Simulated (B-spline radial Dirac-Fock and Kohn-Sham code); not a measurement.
Cross section and asymmetry of the 5p3/2 subshell of Ra⁶⁺

System: radium as Ra⁶⁺, [Xe] 4f14 5d10 6s2 6p2. The computed 5p3/2 threshold is 234.8 eV; without correlation, outer thresholds are uncertain by 1 to 2 eV. With an open shell the threshold is an average over the terms of the final ion.

Level of theory: the independent-particle Dirac-Slater model, thresholds from Dirac-Fock; a radial B-spline solver. Interchannel coupling and autoionising resonances are not included, so magnitudes near threshold are approximate.

```
kinetic energy (eV)  σ (Mb)      β
                1.5   0.267  -0.64
                1.9   0.266  -0.64
                2.3   0.265  -0.64
                2.9   0.264  -0.64
                3.7   0.263  -0.63
                4.6   0.262  -0.63
                5.7   0.260  -0.62
                7.2   0.258  -0.62
                9.0   0.255  -0.61
               11.2   0.252  -0.60
               14.0   0.249  -0.60
               17.5   0.245  -0.59
               21.9   0.239  -0.57
               27.4   0.233  -0.55
               34.2   0.226  -0.53
               42.8   0.217  -0.49
               53.5   0.208  -0.44
               66.9   0.197  -0.37
               83.7   0.186  -0.28
              104.7   0.174  -0.17
              130.9   0.161  -0.04
              163.6   0.147   0.10
              204.6   0.132   0.26
              255.8   0.117   0.42
              319.9   0.101   0.58
              400.0  0.0863   0.75
```

The cross section shows no minimum in this range. It is largest at the lowest energy, 0.267 Mb. β ranges from -0.64 (at 1.5 eV) to 0.75.

Run: 11 s of CPU time on 1 thread of Intel(R) Xeon(R) Platinum 8488C (shared host), peak memory 0.45 GiB.
